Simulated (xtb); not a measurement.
BrZn, charge +1, singlet, at a GFN2-xTB geometry (such geometries of metal compounds can be far from the true shape).

xtb was given this input:
```
$ xtb mol.xyz --gfn 0 --chrg 1 --etemp 10000 --json

# file mol.xyz
2

Zn    -0.00000000    -0.00000000    -1.16683428
Br     0.00000000     0.00000000     1.00014367
```

Question: What partial charges in atom order does GFN0-xTB run with xtb 6.7.1 give?

Answer: Zn1 0.17, Br2 0.83

Question: What is the computed total energy (a free energy at this electronic temperature) (GFN0-xTB)?

Answer: -2.4000 Eh
